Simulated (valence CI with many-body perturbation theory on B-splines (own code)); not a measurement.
Values are calculated unless marked as measured or tabulated.
## Basis-set convergence for Bk²⁶⁺

Method: valence CI with perturbative core correlation (CI+MBPT): three valence electrons over a frozen Dirac-Fock core [Xe] 4f14, a basis of 7 s, 7 p, 8 d, 6 f, 4 g, 1 h functions for each j, with the one-electron correlation potential Σ1, the two-electron term Σ2, the three-electron term Σ3, Breit, model QED; selected CI, second order for the rest, scaled by the run's own slope (own B-spline code, finite nucleus).

No measured spectrum was set against this ion. As an estimate, large intervals hold to a few tenths of a per cent, small ones and those within an open d or f shell to about a per cent. Only levels of the ground parity were solved; by the run's estimate the other parity begins above the list, which can be wrong where configurations are misplaced.

The reference run has the lowest level (5d3/2^3) J=3/2 and an ionisation energy of 734.390 eV. Its largest variational space holds 4793 state functions.

Levels are named by their leading jj configuration (3d3/2^4 stands for four electrons in 3d with j = 3/2), which in mixed levels can hold well under half, so a name can repeat and another be missing. Letters in brackets count levels of one name in rising energy.

Changed runs:
A. basis 6 s, 6 p, 5 d, 5 f, 1 g
B. basis 5 s, 5 p, 4 d, 4 f

Excitation energies of the reference run in cm⁻¹, and shifts in cm⁻¹:

```csv
Level,Reference,A,B
(5d3/2^2 5d5/2) J=5/2 [a],108157,-171,-515
(5d3/2^2 5d5/2) J=3/2,119430,-115,-69
(5d3/2^2 5d5/2) J=7/2,128712,-36,+157
(5d3/2^2 5d5/2) J=9/2,129750,+5.8,+377
(5d3/2^2 5d5/2) J=1/2,129918,-66,+211
(5d3/2^2 5d5/2) J=5/2 [b],173249,+95,+825
(5d3/2 5d5/2^2) J=7/2 [a],234669,-148,-318
(5d3/2 5d5/2^2) J=9/2,244338,-119,-72
(5d3/2 5d5/2^2) J=3/2 [a],252306,-66,+2.2
(5d3/2 5d5/2^2) J=1/2,257900,-28,+410
(5d3/2 5d5/2^2) J=5/2 [a],260475,-61,+289
(5d3/2 5d5/2^2) J=11/2,263410,+12,+671
Ionisation energy (eV),734.390,-0.046,-0.120
```

Run times: 3 timed runs behind this took 53 to 62 s of wall time each, on one thread of Arm Neoverse V1. The hosts were shared, so the times are rough.
